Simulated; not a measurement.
One change: `CC(C)(C)[CH2][AlH][Cl]` becomes `CC(C)(C)C[SiH3]`.

PBE0-D4/def2-TZVP geometries, multiplicity 1. Each molecule was computed in one conformer, which needn't be the lowest.

```json
{"property": "LUMO energy (PBE0/def2-TZVPP) / eV", "`CC(C)(C)[CH2][AlH][Cl]`": "-1.02"}
{"property": "size of the dipole moment (ωB97M-V/def2-TZVPP) / D", "`CC(C)(C)[CH2][AlH][Cl]`": "2.32"}
{"property": "HOMO–LUMO gap (PBE/def2-TZVPP) / eV", "`CC(C)(C)[CH2][AlH][Cl]`": "4.63"}
{"property": "HOMO energy (PBE/def2-TZVPP) / eV", "`CC(C)(C)[CH2][AlH][Cl]`": "-6.44"}
{"property": "size of the dipole moment (B3LYP/def2-TZVPP) / D", "`CC(C)(C)[CH2][AlH][Cl]`": "2.32"}
{"property": "HOMO energy (ωB97M-V/def2-TZVPP) / eV", "`CC(C)(C)[CH2][AlH][Cl]`": "-9.86"}
```

(1) Give the same properties after the change, and the shifts. (Best estimate.)

Results:

(1) The program gave:
```
                                          property  `CC(C)(C)C[SiH3]`  shift
                LUMO energy (PBE0/def2-TZVPP) / eV               0.66   1.68
size of the dipole moment (ωB97M-V/def2-TZVPP) / D               0.94  -1.38
               HOMO–LUMO gap (PBE/def2-TZVPP) / eV               6.98   2.35
                 HOMO energy (PBE/def2-TZVPP) / eV              -7.12  -0.68
  size of the dipole moment (B3LYP/def2-TZVPP) / D               0.94  -1.38
             HOMO energy (ωB97M-V/def2-TZVPP) / eV             -10.60  -0.74
```

With PBE0 the HOMO falls by 0.70 eV and the LUMO rises by 1.68 eV, so the gap widens by about 2.38 eV. PBE moves the HOMO by -0.68 eV and ωB97M-V by -0.74 eV. Dipoles are sizes alone; their direction can turn.

B3LYP here is the variant with VWN-RPA as its local correlation; programs differ in this.

Positive LUMOs are unbound, so they and the gaps depend on the basis.

Wall times of runs on species here (19 to 20 atoms): PBE0-D4/def2-TZVPP single point (2 runs), 4.3 to 14 s each; B97M-V/def2-TZVPP single point (2 runs), 7 to 14 s each; wB97M-V/def2-TZVPP single point (2 runs), 9 to 16 s each; PBE0-D4/def2-TZVP relaxation (2 runs), 15 to 26 s each. They ran on one NVIDIA H100 GPU, with 2 threads of AMD EPYC 7R13 (where recorded). Some hosts and some GPUs were shared, and the program was a development build.
